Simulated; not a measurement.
Input file for In(H)2(Me)(AsH3) (CH8AsIn), SMILES [AsH3].[CH3][InH2] (of its parts, which are bonded in the computed structure), neutral, multiplicity 1, PBE/def2-SVPD. The structure is a stationary point at B3LYP-D3(BJ)/def2-SVP. The structure was generated by enumeration; whether it is a known compound was not checked. The def2 effective core potentials stand for the cores of In; spin–orbit coupling is left out.

Input:
```yaml
crystal:
  periodic: [false, false, false]
  atoms:
    - {symbol: In, position_ang: [0.35761908, -1.09459381, -0.00000000]}
    - {symbol: H, position_ang: [1.24487283, -1.07928578, 1.50687954]}
    - {symbol: H, position_ang: [1.24487283, -1.07928578, -1.50687953]}
    - {symbol: C, position_ang: [-1.78383261, -1.57397777, -0.00000000]}
    - {symbol: H, position_ang: [-1.91105458, -2.66829303, 0.00000000]}
    - {symbol: H, position_ang: [-2.27811520, -1.17243010, -0.89720468]}
    - {symbol: H, position_ang: [-2.27811520, -1.17243009, 0.89720469]}
    - {symbol: As, position_ang: [-0.06836537, 1.88652206, -0.00000000]}
    - {symbol: H, position_ang: [-0.83721959, 2.56110987, 1.12475866]}
    - {symbol: H, position_ang: [-0.83721959, 2.56110986, -1.12475867]}
    - {symbol: H, position_ang: [1.08769635, 2.87324022, 0.00000000]}
basis:
  gaussian:
    orbitals: def2-SVPD
hamiltonian:
  xc: {name: PBE}
```

Log of the run:

```
WARN dft: RAYON_NUM_THREADS=1 ignored (pool sized by the plan → 1); use --threads N
Functional definition: PBE
integrals: 0.10 GiB planned
1434 factors; their error is unknown
mean field: 0.57 GiB planned
mean field evaluation 1: about -67153.0611 eV, gradient 6.0e1 eV
mean field evaluation 2: about -67133.1024 eV, gradient 9.0e1 eV
mean field evaluation 4: about -67161.9829 eV, gradient 5.6e0 eV
mean field evaluation 8: about -67162.1036 eV, gradient 2.6e-1 eV
mean field evaluation 16: about -67162.0660 eV, gradient 1.8e-4 eV
mean field -67162.06596680 eV, -2468.1604001965 hartree, gradient 2.3e-5 eV, S^2 0.000000; 0 other end points of the search recorded, 0 dependent functions left out
reference -67162.06602879 eV, -2468.1604024745 hartree; 34, 34 occupied and 120, 120 virtual orbitals, 1434 factors
Total energy: -67162.06602879 eV, -2468.1604024745 hartree
```

The calculation finished and met its thresholds.
